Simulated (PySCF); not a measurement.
H₄Al₂F₄N₂, singlet, geometry from GFN2-xTB (such geometries of metal compounds can be far from the true shape); WB97X/STO-3G run with PySCF.

PySCF was given this input:
```python
from pyscf import gto, scf, dft

mol = gto.M(
    atom='''
Al    1.339603   -0.037544   -0.022902
Al   -1.339603    0.037544    0.022902
N     0.038978    1.403019   -0.020033
H     0.041657    2.001721   -0.844829
H     0.070192    2.024234    0.787344
F     2.126853   -0.038813    1.419935
F     2.075949   -0.078974   -1.491787
N    -0.038978   -1.403019    0.020033
H    -0.070192   -2.024234   -0.787344
H    -0.041657   -2.001721    0.844829
F    -2.075949    0.078974    1.491787
F    -2.126853    0.038813   -1.419935
''',
    basis='sto-3g',
    charge=0,
    spin=0,
    verbose=4,
)

mf = dft.RKS(mol)
mf.xc = 'wb97x'
mf.kernel()
```

It wrote (shortened):

```
PySCF version 2.14.0

[INPUT] verbose = 4
[INPUT] num. atoms = 12
[INPUT] num. electrons = 80
[INPUT] charge = 0
[INPUT] spin (= nelec alpha-beta = 2S) = 0
[INPUT] symmetry False subgroup None
[INPUT] Mole.unit = angstrom
[INPUT] Symbol           X                Y                Z      unit          X                Y                Z       unit  Magmom
[INPUT]  1 Al     1.339603000000  -0.037544000000  -0.022902000000 AA    2.531482785646  -0.070947877621  -0.043278507705 Bohr   0.0
[INPUT]  2 Al    -1.339603000000   0.037544000000   0.022902000000 AA   -2.531482785646   0.070947877621   0.043278507705 Bohr   0.0
[INPUT]  3 N      0.038978000000   1.403019000000  -0.020033000000 AA    0.073657744883   2.651321657561  -0.037856883453 Bohr   0.0
[INPUT]  4 H      0.041657000000   2.001721000000  -0.844829000000 AA    0.078720321171   3.782704467790  -1.596495432090 Bohr   0.0
[INPUT]  5 H      0.070192000000   2.024234000000   0.787344000000 AA    0.132643656135   3.825247872033   1.487864525820 Bohr   0.0
[INPUT]  6 F      2.126853000000  -0.038813000000   1.419935000000 AA    4.019169677210  -0.073345940073   2.683288264684 Bohr   0.0
[INPUT]  7 F      2.075949000000  -0.078974000000  -1.491787000000 AA    3.922975058565  -0.149239230961  -2.819068866187 Bohr   0.0
[INPUT]  8 N     -0.038978000000  -1.403019000000   0.020033000000 AA   -0.073657744883  -2.651321657561   0.037856883453 Bohr   0.0
[INPUT]  9 H     -0.070192000000  -2.024234000000  -0.787344000000 AA   -0.132643656135  -3.825247872033  -1.487864525820 Bohr   0.0
[INPUT] 10 H     -0.041657000000  -2.001721000000   0.844829000000 AA   -0.078720321171  -3.782704467790   1.596495432090 Bohr   0.0
[INPUT] 11 F     -2.075949000000   0.078974000000   1.491787000000 AA   -3.922975058565   0.149239230961   2.819068866187 Bohr   0.0
[INPUT] 12 F     -2.126853000000   0.038813000000  -1.419935000000 AA   -4.019169677210   0.073345940073  -2.683288264684 Bohr   0.0

nuclear repulsion = 581.328269591334
number of shells = 32
number of NR pGTOs = 156
number of NR cGTOs = 52
basis = sto-3g
ecp = {}

******** <class 'pyscf.dft.rks.RKS'> ********
method = RKS
initial guess = minao
damping factor = 0
level_shift factor = 0
DIIS = <class 'pyscf.scf.diis.CDIIS'>
diis_start_cycle = 1
diis_space = 8
diis_damp = 0
SCF conv_tol = 1e-09
SCF conv_tol_grad = None
SCF max_cycles = 50
direct_scf = True
direct_scf_tol = 1e-13
XC library pyscf.dft.libxc version 7.1.2
    S. Lehtola, C. Steigemann, M. J. T. Oliveira, and M. A. L. Marques,  SoftwareX 7, 1–5 (2018)
XC functionals = wb97x
    J.-D. Chai and M. Head-Gordon,  J. Chem. Phys. 128, 084106 (2008)
radial grids:
    Treutler-Ahlrichs [JCP 102, 346 (1995); DOI:10.1063/1.469408] (M4) radial grids

becke partition: Becke, JCP 88, 2547 (1988); DOI:10.1063/1.454033
pruning grids: <function nwchem_prune>
grids dens level: 3
symmetrized grids: False
atomic radii adjust function: <function treutler_atomic_radii_adjust>
small_rho_cutoff = 0
Set gradient conv threshold to 3.16228e-05
Initial guess from minao.
tot grids = 162448
init E= -983.43900221552
  HOMO = -0.492476180862644  LUMO = -0.0411278527600875  gap/eV = 12.28181
cycle= 1 E= -983.040461066487  delta_E= 0.399  |g|= 0.769  |ddm|= 4.19
  HOMO = -0.0949719514751824  LUMO = 0.347038310511785  gap/eV = 12.02771
cycle= 2 E= -983.276310609144  delta_E= -0.236  |g|= 0.377  |ddm|= 1.96
  HOMO = -0.214915367916872  LUMO = 0.364573167142057  gap/eV = 15.76869
cycle= 3 E= -983.321314027253  delta_E= -0.045  |g|= 0.0425  |ddm|= 0.566
  HOMO = -0.220494795208969  LUMO = 0.355422619243543  gap/eV = 15.67151
cycle= 4 E= -983.321952615868  delta_E= -0.000639  |g|= 0.0189  |ddm|= 0.0871
  HOMO = -0.223586999166474  LUMO = 0.357943184387052  gap/eV = 15.82424
cycle= 5 E= -983.322073082946  delta_E= -0.00012  |g|= 0.00194  |ddm|= 0.0284
  HOMO = -0.222824659763932  LUMO = 0.358000386730756  gap/eV = 15.80505
cycle= 6 E= -983.322075328714  delta_E= -2.25e-06  |g|= 0.000298  |ddm|= 0.00459
  HOMO = -0.22280866840134  LUMO = 0.358019455179285  gap/eV = 15.80514
cycle= 7 E= -983.322075412419  delta_E= -8.37e-08  |g|= 3.53e-05  |ddm|= 0.00109
  HOMO = -0.222814714122683  LUMO = 0.35801840878009  gap/eV = 15.80527
cycle= 8 E= -983.3220754135  delta_E= -1.08e-09  |g|= 4.53e-06  |ddm|= 0.000125
  HOMO = -0.222814997109703  LUMO = 0.358018655523298  gap/eV = 15.80529
cycle= 9 E= -983.32207541352  delta_E= -1.96e-11  |g|= 5.99e-07  |ddm|= 1.46e-05
  HOMO = -0.222815041910349  LUMO = 0.35801868561657  gap/eV = 15.80529
Extra cycle  E= -983.322075413515  delta_E= 4.09e-12  |g|= 2.15e-07  |ddm|= 1.89e-06
converged SCF energy = -983.322075413515
```
